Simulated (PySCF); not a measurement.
Chain-length series, n-germane fluoro/fluoro (end groups after the name). Gas-phase values, no solvent. One relaxed conformer stands for each flexible species; it need not be the lowest. Strings in code marks are SMILES.

The four lowest singlet excitations (Tamm–Dancoff). All values below come from PBE0-D3(BJ)/def2-TZVP // PBE-D3(BJ)/def2-SVP (PySCF 2.14.0). Excitations are Tamm–Dancoff values on a coarser integration grid. The basis has no diffuse functions, so Rydberg states are missing or too high.

```
state  energy (eV)  wavelength (nm)  oscillator strength
-----  -----------  ---------------  -------------------
S1            5.15              241                2.024
S2            5.79              214                0.000
S3            6.00              207                0.008
S4            6.18              201                0.125
```

Q: Name which member gives these states.
A) `[F][GeH2][GeH2][F]` (F–Ge–Ge–F torsion 177°)
B) `[F][GeH2][GeH2][GeH2][GeH2][GeH2][F]`
C) `[F][GeH2][GeH2][GeH2][GeH2][GeH2][GeH2][GeH2][GeH2][F]`
D) `[F][GeH2][GeH2][GeH2][GeH2][GeH2][GeH2][GeH2][F]`

A: D, `[F][GeH2][GeH2][GeH2][GeH2][GeH2][GeH2][GeH2][F]`
